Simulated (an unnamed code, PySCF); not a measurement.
C4H9NSi, SMILES CN=C1C[SiH2]C1.

Geometry optimised at ωB97X-D3(BJ)/def2-SVP. This is a generated structure with no PubChem entry under its InChIKey; it may be hypothetical.

Vertical ionisation energy (IE) and electron affinity (EA) in eV. Rows of orbital energies are one-electron estimates. Where ΔSCF, EOM or ADC give a negative EA the extra electron is unbound and the value depends on the basis.

```csv
level,IE,EA
"−ε(HOMO), −ε(LUMO), B3LYP/def2-TZVP (PySCF)",6.66,0.42
"−ε(HOMO), −ε(LUMO), PBE/def2-TZVP (PySCF)",5.51,1.22
"ΔSCF, CAM-B3LYP/def2-SVPD (unnamed code), final states of multiplicity 2 and 2",(withheld),(withheld)
"ΔSCF, PBE/def2-SVPD (unnamed code), final states of multiplicity 2 and 2",8.67,-1.14
```

Task: Some entries are withheld; supply them. (An estimate is asked for; the answer gives what the named calculation found.)

Result: 
- ΔSCF, CAM-B3LYP/def2-SVPD (unnamed code), final states of multiplicity 2 and 2, IE: 8.92
- ΔSCF, CAM-B3LYP/def2-SVPD (unnamed code), final states of multiplicity 2 and 2, EA: -1.48

Task: What vertical singlet–triplet gap does ΔSCF give with CAM-B3LYP/def2-SVPD (unnamed code) and with PBE/def2-SVPD (unnamed code)? (Estimate from the structure and the level; the computed values follow.)

Result: 4.32 and 4.17 eV (triplet above singlet where positive).
